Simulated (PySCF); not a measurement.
From one molecule to another.

First species: Pd(AsH3)2(CO)2, C2H6As2O2Pd (singlet state).
SMILES: `[O+]#[C-]->[Pd](<-[AsH3])(<-[AsH3])<-[C-]#[O+]`

Second species: H5NOSi.
InChI=1S/H5NOSi/c1-3-2/h2H,1,3H2

Levels: CAM-B3LYP/def2-SVPD for dipole moment, HOMO energy, LUMO energy, HOMO–LUMO gap and static isotropic polarisability; TDDFT CAM-B3LYP/def2-SVPD for lowest singlet excitation; TDA CAM-B3LYP/def2-SVPD for lowest triplet excitation (Tamm–Dancoff); ΔSCF CAM-B3LYP/def2-SVPD for vertical ionisation energy; PBE0-D3(BJ)/def2-SVP for rotational constant A and rotational constant C. Geometries: PBE0-D3(BJ)/def2-SVP. Each species is one conformer at its optimised geometry, gas phase (atoms past krypton carry core potentials, spin–orbit coupling is left out); the electronic structure was computed with PySCF and density fitting.

Dipoles, sizes and rotational constants follow the conformer. The torsions of the flexible species, by atom-mapped SMILES:
- `[NH2:1][SiH2:2][OH:3]`: H–N1–Si2–O3 -73°, H–N1–Si2–O3 129°, H–O3–Si2–N1 -49°

Which of the two has the higher rotational constant A, and by how much?

The second: 21.686 GHz against 0.708 GHz, a difference of 20.978 GHz.

Which of the two has the higher HOMO–LUMO gap, and by how much?

The second: 10.10 eV against 7.66 eV, a difference of 2.44 eV.

Which has the higher dipole moment?

The first: 3.11 D against 2.22 D, a difference of 0.89 D.

Which of the two has the higher T1 energy, and by how much?

The second: 6.28 eV against 3.88 eV, a difference of 2.40 eV.

Which has the higher HOMO energy?

The first: -7.68 eV against -9.15 eV, a difference of 1.47 eV.

Which has the higher static isotropic polarisability?

The first: 135.8 au against 40.3 au, a difference of 95.5 au.

Which has the higher S1 energy?

The second: 6.68 eV against 4.24 eV, a difference of 2.44 eV.

Which of the two has the higher rotational constant C, and by how much?

The second: 5.741 GHz against 0.497 GHz, a difference of 5.244 GHz.

On the first: No computed singlet falls in the visible range (750 to 380 nm, 1.65 to 3.26 eV); S1 lies 0.98 eV above its blue end. The ΔSCF ionisation energy exceeds −ε(HOMO) by 0.27 eV with CAM-B3LYP. Atoms past krypton carry effective core potentials; spin–orbit coupling is left out.

On the second: The dipole matches unit charges of opposite sign 0.46 Å apart (1 e·Å = 4.8032 D). The ΔSCF ionisation energy exceeds −ε(HOMO) by 1.08 eV with CAM-B3LYP.

Wall time of the runs with 8 to 13 atoms in the input: PBE0-D3(BJ)/def2-SVP geometry optimisation (2 runs), 12 s to 2.5 min each; TDDFT CAM-B3LYP/def2-SVPD (2 runs), 20 s to 4.3 min each. They ran on one thread of AMD EPYC 9B45 (where recorded). The times give a sense of scale, and aren't a controlled comparison. Some hosts were shared with other jobs.
